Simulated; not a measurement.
trans-Mn(NH3)2(malonaldehydate)2 (C₆H₁₂MnN₂O₄), relaxed as a sextet with UKS PBE-D4/def2-SVP, starting from the GFN2-xTB geometry. Force threshold 0.03 eV/Å.

Start:

Cartesian coordinates in Å:
```
C -1.833 -2.416 0.510
C -1.066 -2.913 1.567
C -0.021 -2.197 2.155
C 1.852 2.409 -0.573
C 1.255 2.721 -1.796
C 0.080 2.118 -2.251
Mn -0.098 0.100 0.090
N -1.563 1.539 1.490
N 1.391 -1.361 -1.250
O -1.779 -1.271 -0.003
O 0.330 -1.015 1.911
O 1.417 1.641 0.320
O -0.649 1.299 -1.641
H -1.441 2.520 1.271
H -1.325 1.377 2.461
H -2.525 1.271 1.324
H 1.282 -2.334 -0.989
H 2.357 -1.089 -1.099
H 1.171 -1.261 -2.236
H -2.549 -3.126 0.058
H -1.243 -3.924 1.897
H 0.579 -2.745 2.903
H 2.837 2.874 -0.385
H 1.762 3.411 -2.451
H -0.222 2.372 -3.284
```

| step | energy (eV) | largest force component (eV/Å) | SCF passes |
| --- | --- | --- | --- |
| 1 | -48866.7014 | 1.333 | 26 |
| 2 | -48867.0290 | 0.462 | 26 |
| 3 (rejected) | -48867.0004 | 0.680 | 25 |
| 4 | -48867.0591 | 0.151 | 23 |
| 5 | -48867.0649 | 0.084 | 27 |
| 6 | -48867.0687 | 0.071 | 23 |
| 7 | -48867.0688 | 0.068 | 17 |
| 8 | -48867.0712 | 0.213 | 27 |
| 9 | -48867.0736 | 0.085 | 23 |
| 10 | -48867.0739 | 0.096 | 22 |
| 11 | -48867.0747 | 0.052 | 22 |
| 12 | -48867.0750 | 0.022 | 22 |

Force components are those of the run's own axes.

End:

```tsv
atom	x (Å)	y (Å)	z (Å)
C1	-1.774	-2.374	0.417
C2	-0.902	-2.890	1.407
C3	0.053	-2.115	2.112
C4	1.909	2.381	-0.579
C5	1.245	2.750	-1.771
C6	0.074	2.130	-2.266
Mn7	-0.103	0.165	0.077
N8	-1.452	1.476	1.351
N9	1.150	-1.405	-1.013
O10	-1.788	-1.200	-0.060
O11	0.347	-0.898	1.922
O12	1.589	1.467	0.241
O13	-0.576	1.171	-1.750
H14	-1.434	2.494	1.207
H15	-1.215	1.296	2.336
H16	-2.421	1.159	1.214
H17	0.941	-2.351	-0.662
H18	2.156	-1.244	-0.878
H19	0.975	-1.409	-2.027
H20	-2.534	-3.096	0.012
H21	-1.033	-3.940	1.708
H22	0.608	-2.651	2.930
H23	2.833	2.972	-0.334
H24	1.674	3.574	-2.361
H25	-0.322	2.541	-3.234
```

By distances, no bond broke or formed. The bond that changes most is Mn7–N8, from 2.49 to 2.27 Å (atoms count from 1).

No frequencies were taken in this run, so the end may be a saddle point.

It took 36 s on 2 threads of AMD EPYC 7R13 on a shared host and a share (18 GiB) of an NVIDIA H100 80GB HBM3, peak host memory 0.93 GiB.
